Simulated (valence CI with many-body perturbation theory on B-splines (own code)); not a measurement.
# Which ion has this spectrum?

A relativistic CI+MBPT calculation for an atom or ion with 41 electrons gives these levels (eV):

| J | Parity | E | g |
| --- | --- | --- | --- |
| 5/2 | even | 0.00 | 1.21 |
| 5/2 | even | 161.65 | 1.30 |
| 7/2 | even | 169.44 | 1.17 |
| 11/2 | even | 170.82 | 1.08 |
| 3/2 | even | 170.95 | 1.09 |
| 9/2 | even | 174.82 | 1.12 |
| 5/2 | even | 177.83 | 1.11 |
| 7/2 | even | 180.50 | 1.05 |
| 1/2 | even | 181.84 | 1.66 |
| 3/2 | even | 194.76 | 0.81 |
| 5/2 | even | 330.07 | 1.35 |
| 7/2 | even | 336.82 | 1.20 |
| 11/2 | even | 337.44 | 1.09 |
| 9/2 | even | 338.65 | 1.14 |

The energies are calculated, and their last digits are not significant.

Task: Which is it?
A. Fl73+
B. Mc74+
C. Rg70+
D. Nh72+

Result: A. Fl73+, ground level (4d3/2^4 4d5/2) J=5/2.

Timing: the calculation behind this needed 2.5 min on one thread of Intel Xeon at 2.3 GHz. The host was shared with other jobs, which can slow a run.
